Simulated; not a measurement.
`[F][GeH2][C]1=CC1`. The species carries charge 0 and has multiplicity 1.

```xyz
10

F    -0.3865   -1.9504   -2.0016
Ge    0.5345   -0.5578   -1.5062
C    -0.1396   -0.0127    0.1853
C    -0.9575   -0.1585    1.1771
C    -0.0242    0.9836    1.3269
H     1.9962   -1.0136   -1.4149
H     0.3114    0.5151   -2.5794
H    -1.7673   -0.7148    1.6180
H    -0.3857    2.0012    1.1813
H     0.8187    0.9079    2.0136
```

Question: List the harmonic frequencies (cm⁻¹, unscaled) at PBE0-D4/def2-TZVP. (Estimate.)

Answer: the program gave: 55, 105, 201, 287, 423, 553, 658, 696, 775, 791, 868, 888, 994, 1014, 1068, 1104, 1169, 1518, 1797, 2175, 2177, 3067, 3136, 3292.

Question: Is this a minimum?

Answer: Yes, all 24 modes are real.

Question: Give the ideal-gas thermochemistry at 298.15 K and 1 bar (rigid rotor, harmonic oscillator; point group Cs, symmetry number 1).

Answer: Zero-point energy 172.3 kJ/mol; H(298) − E = 192.0 kJ/mol; entropy 344.5 J/(mol·K), of which translation 169.8, rotation 112.6, vibration 62.0; G(298) − E = 89.3 kJ/mol. Modes under 100 cm⁻¹ are hindered rotations or soft bends, so the harmonic entropy is rough.

Wall-clock times of runs on this molecule (10 atoms): PBE0-D4/def2-TZVP relaxation, 2.1 min; PBE0-D4/def2-TZVP vibrational analysis, 3.6 min. They ran on 4 threads of Intel Xeon Platinum 8488C. The hosts were shared, and the program was a development build.
